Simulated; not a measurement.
`BCC(B)O` + `O[Si](O)(O)O` → `BO[Si](O)(O)O` + `BCCO`  (ligand exchange at a B–C bond)

Gas-phase electronic energies from the program, PBE0-D4/def2-TZVP geometries. CCSD(T)/CBS is the MP2 limit (def2-TZVPP, def2-QZVPP) plus CCSD(T) − MP2 in def2-TZVPP, frozen cores. This one scheme is used for every species. DFT in def2-TZVPP. B3LYP here is the variant with VWN-RPA as its local correlation; programs differ in this. Each species was taken in one conformer, which may not be the lowest.

`BCC(B)O`:

Z-matrix (Å, degrees):
```
C
C 1 1.555
B 1 1.551 2 116.5
H 1 1.108 2 109.9 3 116.6
H 1 1.097 2 112.3 3 -128.0
O 2 1.412 1 111.5 3 -50.4
B 2 1.549 1 100.5 3 -170.2
H 2 1.100 1 107.4 3 71.4
H 3 1.201 1 122.6 2 9.8
H 3 1.196 1 119.6 2 -171.4
H 6 0.962 2 108.1 1 60.0
H 7 1.197 2 119.0 1 -75.6
H 7 1.195 2 120.2 1 97.7
```

`O[Si](O)(O)O`:

Z-matrix (Å, degrees):
```
Si
O 1 1.631
O 1 1.631 2 106.4
O 1 1.631 2 106.4 3 -124.1
O 1 1.631 2 115.9 3 118.0
H 2 0.958 1 116.6 3 -36.8
H 3 0.958 1 116.6 2 160.8
H 4 0.958 1 116.6 2 36.8
H 5 0.958 1 116.6 2 81.2
```

`BO[Si](O)(O)O`:

Cartesian coordinates in Å:
```
B 2.052 -0.121 0.050
O 0.836 -0.651 0.282
Si -0.683 -0.110 -0.035
O -0.787 0.746 -1.411
O -1.660 -1.380 -0.284
O -1.058 0.769 1.287
H 3.017 -0.729 0.416
H 2.154 0.939 -0.514
H -0.379 1.612 -1.423
H -1.529 -2.151 0.269
H -1.962 1.077 1.364
```

`BCCO`:

Z-matrix (Å, degrees):
```
C
C 1 1.515
B 1 1.550 2 117.8
H 1 1.099 2 111.5 3 -130.0
H 1 1.107 2 108.9 3 116.3
O 2 1.413 1 113.7 3 -169.3
H 2 1.092 1 109.9 3 -51.2
H 2 1.099 1 109.9 3 66.1
H 3 1.199 1 121.5 2 13.5
H 3 1.197 1 120.0 2 -169.4
H 6 0.961 2 108.3 1 -59.4
```

```json
{"level": "PBE-D4", "ΔE (kJ/mol)": "-128.4"}
{"level": "B3LYP-D4", "ΔE (kJ/mol)": "-140.1"}
{"level": "ωB97X-V", "ΔE (kJ/mol)": "-135.0"}
{"level": "r2SCAN", "ΔE (kJ/mol)": "-133.5"}
{"level": "SCS-MP2/def2-TZVPP", "ΔE (kJ/mol)": "-139.3"}
{"level": "MP2/def2-QZVPP", "ΔE (kJ/mol)": "-134.4"}
{"level": "HF/CBS(def2)", "ΔE (kJ/mol)": "-154.8"}
{"level": "MP2/CBS(def2)", "ΔE (kJ/mol)": "-133.2"}
```

(1) What does CCSD(T)/CBS give? (Estimate.)

Largest T1 diagnostic among the species: 0.012.

Answers

(1) The calculation gave: -133.8 kJ/mol. The listed levels differ from it by 5.4, -6.3, -1.2, 0.3, -5.5, -0.6, -21.0, 0.6 kJ/mol.

In def2-TZVPP, CCSD(T) changes the Hartree–Fock value by +17.6 kJ/mol (the triples alone add +1.7 kJ/mol) and MP2 changes it by +18.2 kJ/mol.

CCSD(T)/CBS has its own doubt, a few kJ/mol and more with outer-core shells, so smaller differences from it don't rank the levels.

Wall-clock times of runs on species here (9 to 13 atoms): PBE-D4/def2-TZVPP single point (4 runs), 1.6 to 4.8 s each on 2 to 4 threads; B3LYP-D4/def2-TZVPP single point (4 runs), 2.6 to 8 s each on 2 to 4 threads; wB97X-V/def2-TZVPP single point (4 runs), 4.2 to 13 s each on 2 to 4 threads; CCSD(T)/def2-QZVPP single point, 34 s on one NVIDIA H100 GPU, with 2 threads; PBE0-D4/def2-TZVP relaxation (4 runs), 23 to 81 s each on 2 to 4 threads; PBE0-D4/def2-TZVP vibrational analysis (3 runs), 74 s to 4.1 min each on 2 to 4 threads. They ran on various Arm Neoverse and Intel Xeon processors (where recorded). Some hosts and some GPUs were shared, and the program was a development build.
